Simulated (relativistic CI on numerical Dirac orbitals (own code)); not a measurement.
# Electric-dipole lines of Bh34+

These numbers are calculated, not measured: Dirac-Coulomb-Breit CI, KLI orbitals optimised for each configuration, model QED (radiative potential, 1s self-energy scaled to tabulated hydrogen-like ionisation energies), unscaled Slater integrals (own radial code, finite nucleus).

Configurations in the expansion (outside the closed core [Kr] 4d10 4f14): 5s2 5p6 5d5, 5s2 5p6 5d4 5f, 5s2 5p5 5d6, 5s2 5p6 5d4 5g, 5s2 5p6 5d4 6s, 5s2 5p5 5d5 5f, 5s 5p6 5d6, 5s2 5p6 5d3 5f 6s, 5s2 5p6 5d4 6p, 5s2 5p5 5d5 5g, 5s 5p6 5d5 5f, 5s2 5p6 5d3 6s 6p, 5s2 5p6 5d4 6d, 5s2 5p6 5d4 7s, 5s2 5p6 5d3 6s2, 5s2 5p6 5d2 5f 6s2, 5s2 5p6 5d2 5g 6s2, 5s2 5p5 5d3 5f 6s2, 5p6 5d7, 5p5 5d8, 5p5 5d7 5f. Double excitations out of closed p, d and f shells are left out; levels of such configurations are missing from the list, as are those of other unlisted configurations, and high levels can miss mixing partners. These lack a partner that the ground configuration has and come out too high: 5s2 5p5 5d5 5g.

| λ vac (Å) | Lower | Upper | A (s⁻¹) | E lower (cm⁻¹) | E upper (cm⁻¹) |
| --- | --- | --- | --- | --- | --- |
| 50.399 | 5s2 5p6 5d5 2H_11/2 [4] | 5s2 5p6 5d4 5f 2H°_11/2 [348] | 1.25e+12 | 233585 | 2217766 |
| 50.425 | 5s2 5p6 5d5 6S_5/2 [2] | 5s2 5p6 5d4 5f 2G°_7/2 [318] | 6.80e+11 | 198971 | 2182118 |
| 50.447 | 5s2 5p6 5d5 4G_7/2 [3] | 5s2 5p6 5d4 5f 2G°_9/2 [342] | 2.48e+12 | 228412 | 2210692 |
| 50.494 | 5s2 5p6 5d5 2D_5/2 [7] | 5s2 5p6 5d4 5f 2G°_7/2 [364] | 1.71e+12 | 256600 | 2237039 |
| 50.558 | 5s2 5p6 5d5 6S_5/2 [2] | 5s2 5p6 5d4 5f 2D°_3/2 [315] | 2.43e+12 | 198971 | 2176916 |
| 50.562 | 5s2 5p6 5d5 6S_5/2 [2] | 5s2 5p6 5d4 5f 4D°_7/2 [314] | 1.48e+12 | 198971 | 2176735 |
| 50.603 | 5s2 5p6 5d5 2D_5/2 [7] | 5s2 5p6 5d4 5f 2F°_7/2 [360] | 1.25e+12 | 256600 | 2232782 |
| 50.638 | 5s2 5p6 5d5 2H_11/2 [4] | 5s2 5p6 5d4 5f 2I°_13/2 [340] | 6.65e+12 | 233585 | 2208375 |
| 50.666 | 5s2 5p6 5d5 6S_5/2 [2] | 5s2 5p6 5d4 5f 2F°_5/2 [308] | 1.48e+12 | 198971 | 2172669 |
| 50.672 | 5s2 5p6 5d5 2F_7/2 [8] | 5s2 5p6 5d4 5f 2G°_9/2 [366] | 5.89e+12 | 266319 | 2239782 |
| 50.692 | 5s2 5p6 5d5 4G_7/2 [3] | 5s2 5p6 5d4 5f 2F°_7/2 [331] | 1.46e+12 | 228412 | 2201098 |
| 50.706 | 5s2 5p6 5d5 2D_5/2 [1] | 5s2 5p6 5d4 5f 2D°_5/2 [180] | 6.82e+12 | 0 | 1972147 |
| 50.706 | 5s2 5p6 5d5 4D_3/2 [5] | 5s2 5p6 5d4 5f 2D°_3/2 [335] | 1.67e+12 | 233792 | 2205939 |
| 50.719 | 5s2 5p6 5d5 2G_9/2 [6] | 5s2 5p6 5d4 5f 2H°_11/2 [348] | 5.39e+12 | 246116 | 2217766 |
| 50.799 | 5s2 5p6 5d5 2D_3/2 [10] | 5s2 5p6 5d4 5f 2F°_5/2 [389] | 1.49e+12 | 316273 | 2284806 |
| 50.826 | 5s2 5p6 5d5 2D_5/2 [7] | 5s2 5p6 5d4 5f 2D°_5/2 [354] | 1.67e+12 | 256600 | 2224083 |
| 50.841 | 5s2 5p6 5d5 2D_5/2 [1] | 5s2 5p6 5d4 5f 2F°_7/2 [176] | 6.01e+12 | 0 | 1966919 |
| 50.854 | 5s2 5p6 5d5 4G_7/2 [3] | 5s2 5p6 5d4 5f 2F°_7/2 [326] | 6.57e+11 | 228412 | 2194811 |
| 50.902 | 5s2 5p6 5d5 2G_9/2 [6] | 5s2 5p6 5d4 5f 2G°_9/2 [342] | 3.48e+12 | 246116 | 2210692 |
| 50.905 | 5s2 5p6 5d5 2D_3/2 [10] | 5s2 5p6 5d4 5f 2F°_5/2 [385] | 4.32e+12 | 316273 | 2280703 |
| 50.915 | 5s2 5p6 5d5 4G_7/2 [3] | 5s2 5p6 5d4 5f 4D°_5/2 [325] | 8.75e+11 | 228412 | 2192463 |
| 50.935 | 5s2 5p6 5d5 4G_7/2 [3] | 5s2 5p6 5d4 5f 2G°_7/2 [324] | 1.54e+12 | 228412 | 2191689 |
| 50.957 | 5s2 5p6 5d5 2D_5/2 [1] | 5s2 5p6 5d4 5f 2D°_3/2 [173] | 5.18e+12 | 0 | 1962438 |
| 51.055 | 5s2 5p6 5d5 4D_3/2 [5] | 5s2 5p6 5d4 5f 4D°_5/2 [325] | 1.47e+12 | 233792 | 2192463 |
| 51.064 | 5s2 5p6 5d5 4G_7/2 [3] | 5s2 5p6 5d4 5f 2F°_5/2 [321] | 9.48e+11 | 228412 | 2186727 |
| 51.095 | 5s2 5p6 5d5 2D_5/2 [7] | 5s2 5p6 5d4 5f 2F°_5/2 [343] | 1.60e+12 | 256600 | 2213723 |
| 51.111 | 5s2 5p6 5d5 6S_5/2 [2] | 5s2 5p6 5d4 5f 2F°_5/2 [305] | 3.44e+12 | 198971 | 2155489 |
| 51.163 | 5s2 5p6 5d5 4D_3/2 [5] | 5s2 5p6 5d4 5f 4F°_5/2 [323] | 1.10e+12 | 233792 | 2188346 |
| 51.205 | 5s2 5p6 5d5 4D_3/2 [5] | 5s2 5p6 5d4 5f 2F°_5/2 [321] | 2.03e+12 | 233792 | 2186727 |
| 51.254 | 5s2 5p6 5d5 2D_5/2 [7] | 5s2 5p6 5d4 5f 2F°_7/2 [339] | 9.27e+11 | 256600 | 2207656 |
| 51.366 | 5s2 5p6 5d5 4G_7/2 [3] | 5s2 5p6 5d4 5f 4F°_9/2 [309] | 2.85e+12 | 228412 | 2175221 |
| 51.392 | 5s2 5p6 5d5 2H_11/2 [4] | 5s2 5p6 5d4 5f 2H°_11/2 [316] | 3.33e+12 | 233585 | 2179404 |
| 51.434 | 5s2 5p6 5d5 4G_7/2 [3] | 5s2 5p6 5d4 5f 2F°_5/2 [308] | 1.77e+12 | 228412 | 2172669 |
| 51.469 | 5s2 5p6 5d5 2H_11/2 [4] | 5s2 5p6 5d4 5f 2I°_11/2 [313] | 1.35e+12 | 233585 | 2176487 |
| 51.503 | 5s2 5p6 5d5 2H_11/2 [4] | 5s2 5p6 5d4 5f 4F°_9/2 [309] | 9.68e+11 | 233585 | 2175221 |
| 51.634 | 5s2 5p6 5d5 2D_3/2 [10] | 5s2 5p6 5d4 5f 2D°_3/2 [371] | 3.90e+12 | 316273 | 2252992 |
| 51.685 | 5s2 5p6 5d5 2F_7/2 [8] | 5s2 5p6 5d4 5f 2F°_7/2 [331] | 2.02e+12 | 266319 | 2201098 |
| 51.778 | 5s2 5p6 5d5 6S_5/2 [2] | 5s2 5p6 5d4 5f 4F°_7/2 [288] | 5.98e+11 | 198971 | 2130275 |
| 53.572 | 5s2 5p6 5d5 6S_5/2 [11] | 5s2 5p6 5d4 5f 4F°_7/2 [393] | 1.32e+12 | 425895 | 2292542 |
| 53.965 | 5s2 5p6 5d5 4D_7/2 [12] | 5s2 5p6 5d4 5f 4F°_9/2 [400] | 1.36e+12 | 447973 | 2301023 |
| 54.039 | 5s2 5p6 5d5 4G_11/2 [13] | 5s2 5p6 5d4 5f 4F°_9/2 [400] | 1.21e+12 | 450520 | 2301023 |
| 54.426 | 5s2 5p6 5d5 4G_9/2 [14] | 5s2 5p6 5d4 5f 4F°_7/2 [393] | 1.40e+12 | 455201 | 2292542 |
| 54.760 | 5s2 5p6 5d5 6S_5/2 [2] | 5s2 5p6 5d4 5f 2F°_7/2 [215] | 7.21e+11 | 198971 | 2025123 |
| 59.414 | 5s2 5p6 5d5 2I_13/2 [15] | 5s2 5p6 5d4 5f 2H°_11/2 [300] | 1.01e+12 | 465411 | 2148512 |
| 62.031 | 5s2 5p6 5d5 2H_11/2 [4] | 5s2 5p6 5d4 5f 2K°_13/2 [117] | 2.93e+11 | 233585 | 1845676 |

Terms are leading LS components. Brackets give the number of a level in order of energy, since labels repeat. The list gives strong lines, with weight on those to low levels, without lines whose two gauges differ by over a factor of 2.5, among the lowest 400 of 10734 levels, so that lines to higher ones, which can be the strongest, are missing. Levels whose partners in the same complex of configurations lie outside the list can be far off, and so can their lines. Rates are taken at the computed energies, electric ones in the length gauge.

At this charge energies of transitions that change n are usually good to better than 1 %, and those within a shell (Δn = 0) to a few per cent. Terms inside the open d or f shell come out 10 to 20 % too wide with unscaled integrals.

LS names give the leading component of a level, which can be under half, so a name can repeat, a term be missing and a line seem to break the LS rules.

Cost: the calculation behind this took 27 s (wall time) on one thread of Arm Neoverse N1. The host was shared with other jobs.
